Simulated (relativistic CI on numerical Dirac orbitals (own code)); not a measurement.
Md²⁺: 4f photoemission

Computed with this model: Dirac-Coulomb-Breit CI, separate exchange-only KLI orbitals for each configuration, a model potential for QED, valence Slater integrals scaled by 0.8, multiplet model of photoemission in the sudden approximation; configurations [Rn] 5f13 → [Xe] 4f13 5d10 5f13 6s2 6p6; 300 K; Lorentzian 0.7 eV and Gaussian 0.6 eV FWHM. Energies are those of the free ion, without screening or charge transfer. The energies are binding energies and can lie tens of eV above those of solids. S is read from ⟨S²⟩ = S(S + 1).

Field parameters in Wybourne normalisation. The field is a parameter set, without covalency.

free ion: ground-state S = 0.50, centroid 626.94 eV. Peaks (eV, height): 617.7 (96), 619.7 (80), 637.6 (100), 638.5 (86).

D3d, B20 = -1990, B40 = 1090, B43 = 200, B60 = -230, B63 = 600, B66 = 490 cm⁻¹: ground-state S = 0.50, centroid 626.94 eV. Peaks (eV, height): 617.7 (97), 619.8 (74), 637.6 (100), 638.5 (80).

Strongest unbroadened transitions for free ion:

```csv
Energy (eV),Relative strength
617.08,73.3
617.49,46.5
617.90,100.0
618.25,19.9
619.58,82.5
619.89,59.8
620.94,23.7
621.63,5.0
621.65,10.0
622.95,6.6
637.34,71.9
637.53,59.5
637.76,44.7
638.30,1.7
638.48,32.4
638.61,85.9
639.00,9.2
639.40,10.7
```
